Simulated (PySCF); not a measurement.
These 2 structures share the formula C3H8AlNO. Theory: PBE0-D3(BJ)/def2-SVP geometry optimisation, gas phase in PySCF 2.14.0. Energies are electronic, without zero-point or thermal terms, for one conformer each. No frequencies were run at this level. Point groups hold within 0.08 Å.

**Question.** Rank from lowest to highest electronic energy at this level (kJ/mol).
A. `[OH:1][CH2:2][CH2:3][C:4]#[N+:5][AlH3-:6]` with H–O1–C2–C3 -85°, O1–C2–C3–C4 56°
B. `[CH3:1][C:2]#[N+:3][AlH2-:4][O:5][CH3:6]` with N3–Al4–O5–C6 -86°

**Answer.** B (0.0), A (141.4).

As drawn, the higher has an O–H bond, which the lower lacks.

```csv
SMILES,E (Eh),E rel (kJ/mol),dipole (D),point group,"A, B, C (MHz)"
CC#[N+][AlH2-][O]C,-490.90240,0.0,8.49,C1,"5346, 1207, 1029"
OCCC#[N+][AlH3-],-490.84854,141.4,6.49,C1,"4981, 1516, 1235"
```

**Question.** How do the relative energies change in single points at PBE0/pcSseg-1 (no added dispersion term) on the same geometries?

**Answer.** 
| SMILES | PBE0-D3(BJ)/def2-SVP (kJ/mol) | PBE0/pcSseg-1 (kJ/mol) | shift |
| --- | --- | --- | --- |
| CC#[N+][AlH2-][O]C | 0.0 | 0.0 | 0.0 |
| OCCC#[N+][AlH3-] | 141.4 | 146.5 | +5.1 |

Each column counts from its own lowest isomer. The order is unchanged; the largest shift is 5.1 kJ/mol.

Wall time of the runs with 14 atoms in the input: PBE0/pcSseg-1 NMR shielding (2 runs), 12 to 14 s each; PBE0-D3(BJ)/def2-SVP geometry optimisation (2 runs), 48 s to 3.8 min each. They ran on one thread (processor not recorded). Each time covers all that its run computed.
